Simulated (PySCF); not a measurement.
Isomers of C6H11O2P, mass 146.050 u with the commonest isotopes. Theory: PBE0/pcSseg-1 in PySCF (dipole) on a GFN2-xTB geometry, gas phase. One conformer each, none proved a minimum here; rigid rotors.

Question: Order these by radius of gyration √(Σ m r²/M), smallest first.
A. `[CH3:1][O:2][C:3]1=[CH:4][P@:5]([CH3:6])(=[O:7])[CH2:8][CH2:9]1` with C1–O2–C3–C4 0°, C3–C4–P5–C6 -96°, C4–P5–C8–C9 -21°, P5–C8–C9–C3 25°, O2–C3–C9–C8 163°
B. `[CH3:1][O:2][C:3]1=[C:4]([CH3:5])[CH2:6][P@H:7](=[O:8])[CH2:9]1` with C1–O2–C3–C4 -178°, C3–C4–C6–P7 -19°, C4–C6–P7–O8 151°, C6–P7–C9–C3 -24°, O2–C3–C9–P7 -164°
C. `[CH:1]#[C:2][P@:3](=[O:4])([OH:5])[C:6]([CH3:7])([CH3:8])[CH3:9]` with C2–P3–O5–H 112°
D. `[CH3:1][P@@:2](=[O:3])([OH:4])[C:5]1=[CH:6][CH2:7][CH2:8][CH2:9]1` with C1–P2–O4–H -136°, C1–P2–C5–C6 -89°, C5–C6–C7–C8 -10°, C6–C7–C8–C9 16°, C7–C8–C9–C5 -16°, P2–C5–C9–C8 -171°
E. `[CH3:1][C:2](=[O:3])[CH2:4][P@@:5]1(=[O:6])[CH2:7][C@H:8]1[CH3:9]` with C1–C2–C4–P5 -87°, C2–C4–P5–O6 68°
F. `[CH3:1][O:2][C:3]1=[CH:4][CH2:5][P:6]([CH2:7][OH:8])[CH2:9]1` with C1–O2–C3–C4 1°, C5–P6–C7–O8 163°, P6–C7–O8–H 61°, C3–C4–C5–P6 -12°, C4–C5–P6–C7 -81°, C5–P6–C9–C3 -15°, O2–C3–C9–P6 -170°

Answer: C (1.983 Å), E (2.090 Å), D (2.151 Å), A (2.177 Å), B (2.207 Å), F (2.233 Å).

Question: Order these by dipole moment, smallest first.
A. `[CH3:1][C:2](=[O:3])[CH2:4][P@@:5]1(=[O:6])[CH2:7][C@H:8]1[CH3:9]` with C1–C2–C4–P5 -87°, C2–C4–P5–O6 68°
B. `[CH3:1][O:2][C:3]1=[C:4]([CH3:5])[P@H:6](=[O:7])[CH2:8][CH2:9]1` with C1–O2–C3–C4 174°, C3–C4–P6–O7 138°, C4–P6–C8–C9 -21°, P6–C8–C9–C3 24°, O2–C3–C9–C8 166°
C. `[CH3:1][O:2][C:3]1=[CH:4][CH2:5][P:6]([CH2:7][OH:8])[CH2:9]1` with C1–O2–C3–C4 1°, C5–P6–C7–O8 163°, P6–C7–O8–H 61°, C3–C4–C5–P6 -12°, C4–C5–P6–C7 -81°, C5–P6–C9–C3 -15°, O2–C3–C9–P6 -170°
D. `[CH:1]#[C:2][P@:3](=[O:4])([OH:5])[C:6]([CH3:7])([CH3:8])[CH3:9]` with C2–P3–O5–H 112°
E. `[CH3:1][O:2][C:3]1=[CH:4][P@:5]([CH3:6])(=[O:7])[CH2:8][CH2:9]1` with C1–O2–C3–C4 0°, C3–C4–P5–C6 -96°, C4–P5–C8–C9 -21°, P5–C8–C9–C3 25°, O2–C3–C9–C8 163°
F. `[CH3:1][O:2][C:3]1=[C:4]([CH3:5])[CH2:6][P@H:7](=[O:8])[CH2:9]1` with C1–O2–C3–C4 -178°, C3–C4–C6–P7 -19°, C4–C6–P7–O8 151°, C6–P7–C9–C3 -24°, O2–C3–C9–P7 -164°

Answer: C (1.99 D), D (2.66 D), A (2.95 D), F (3.85 D), E (4.64 D), B (5.99 D).

Question: Order these by rotational constant B, largest first.
A. `[CH3:1][O:2][C:3]1=[C:4]([CH3:5])[CH2:6][P@H:7](=[O:8])[CH2:9]1` with C1–O2–C3–C4 -178°, C3–C4–C6–P7 -19°, C4–C6–P7–O8 151°, C6–P7–C9–C3 -24°, O2–C3–C9–P7 -164°
B. `[CH3:1][P@@:2](=[O:3])([OH:4])[C:5]1=[CH:6][CH2:7][CH2:8][CH2:9]1` with C1–P2–O4–H -136°, C1–P2–C5–C6 -89°, C5–C6–C7–C8 -10°, C6–C7–C8–C9 16°, C7–C8–C9–C5 -16°, P2–C5–C9–C8 -171°
C. `[CH3:1][O:2][C:3]1=[C:4]([CH3:5])[P@H:6](=[O:7])[CH2:8][CH2:9]1` with C1–O2–C3–C4 174°, C3–C4–P6–O7 138°, C4–P6–C8–C9 -21°, P6–C8–C9–C3 24°, O2–C3–C9–C8 166°
D. `[CH3:1][O:2][C:3]1=[CH:4][CH2:5][P:6]([CH2:7][OH:8])[CH2:9]1` with C1–O2–C3–C4 1°, C5–P6–C7–O8 163°, P6–C7–O8–H 61°, C3–C4–C5–P6 -12°, C4–C5–P6–C7 -81°, C5–P6–C9–C3 -15°, O2–C3–C9–P6 -170°
E. `[CH3:1][O:2][C:3]1=[CH:4][P@:5]([CH3:6])(=[O:7])[CH2:8][CH2:9]1` with C1–O2–C3–C4 0°, C3–C4–P5–C6 -96°, C4–P5–C8–C9 -21°, P5–C8–C9–C3 25°, O2–C3–C9–C8 163°
F. `[CH3:1][C:2](=[O:3])[CH2:4][P@@:5]1(=[O:6])[CH2:7][C@H:8]1[CH3:9]` with C1–C2–C4–P5 -87°, C2–C4–P5–O6 68°
G. `[CH:1]#[C:2][P@:3](=[O:4])([OH:5])[C:6]([CH3:7])([CH3:8])[CH3:9]` with C2–P3–O5–H 112°

Answer: G (1269 MHz), F (1148 MHz), A (1031 MHz), C (995.5 MHz), B (907.5 MHz), E (888.6 MHz), D (870.4 MHz).

```tsv
SMILES	point group	Ia (u·Å²)	Ib (u·Å²)	Ic (u·Å²)	κ	μa (D)	μb (D)	μc (D)
COC1=CCP(CO)C1	C1	210.93	580.60	665.12	-0.86	1.08	1.33	1.02
COC1=C(C)C[P@H](=O)C1	C1	235.20	490.41	697.43	-0.57	3.73	0.17	0.93
COC1=C[P@](C)(=O)CC1	C1	192.65	568.71	622.66	-0.92	3.59	1.12	2.72
CC(=O)C[P@@]1(=O)C[C@H]1C	C1	248.06	440.40	587.05	-0.51	0.93	0.79	2.69
C#C[P@](=O)(O)C(C)(C)C	C1	284.62	398.32	465.59	-0.47	0.33	2.04	1.69
COC1=C(C)[P@H](=O)CC1	C1	199.60	507.68	673.69	-0.72	5.27	2.50	1.38
C[P@@](=O)(O)C1=CCCC1	C1	191.14	556.87	603.21	-0.92	2.05	1.73	1.49
```

Cost: 7 timed runs behind this (PBE0/pcSseg-1 NMR shielding; inputs of 20 atoms) took 38 s to 2.5 min of wall time each (median 1.7 min), on one thread of Arm Neoverse V1 (where recorded). Some hosts were shared with other jobs.
